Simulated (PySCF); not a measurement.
Al2(mu-F)2(H)4 (Al₂F₂H₄), SMILES [F][AlH2].[F][AlH2] (of the two monomers; the molecule is their bridged dimer), neutral, multiplicity 1. Atoms are numbered in the order given.

```xyz
8

Al     0.0000     0.0000    -1.4180
Al     0.0000     0.0000     1.4180
F      0.0000    -1.1824     0.0000
H      1.4179     0.0000    -2.1047
H     -1.4179     0.0000    -2.1047
F      0.0000     1.1824     0.0000
H      1.4179     0.0000     2.1047
H     -1.4179     0.0000     2.1047
```
Charge 0, spin multiplicity 1.

The structure is a stationary point at r2SCAN-D4/def2-SVP. The isomer is the one that the SMILES or the coordinates give; other isomers of the formula were not compared.

Level of theory: r2SCAN-D4/def2-SVP in PySCF.

Frequencies are harmonic and unscaled.

| mode | ν (cm⁻¹) | IR (km/mol) | moving atoms (share of kinetic energy) |
|---|---|---|---|
| 1 | 121 | 0.6 | F 47 %, H 29 %, Al 24 % |
| 2 | 364 | 0.0 | Al 61 %, F 31 %, H 8 % |
| 3 | 411 | 0.0 | H 100 % |
| 4 | 426 | 0.0 | F 59 %, Al 38 % |
| 5 | 450 | 0.0 | H 87 %, F 13 % |
| 6 | 488 | 0.8 | F 55 %, Al 25 %, H 20 % |
| 7 | 498 | 0.0 | H 86 %, Al 14 % |
| 8 | 573 | 310.2 | F 60 %, Al 39 % |
| 9 | 593 | 229.5 | H 72 %, Al 15 %, F 13 % |
| 10 | 593 | 0.0 | F 69 %, Al 28 % |
| 11 | 665 | 0.0 | H 87 %, F 11 % |
| 12 | 741 | 603.8 | H 76 %, Al 19 % |
| 13 | 752 | 545.8 | H 96 % |
| 14 | 789 | 0.0 | H 90 %, Al 10 % |
| 15 | 1978 | 152.2 | H 99 % |
| 16 | 1988 | 0.0 | H 99 % |
| 17 | 1996 | 0.0 | H 94 % |
| 18 | 2000 | 504.2 | H 94 % |
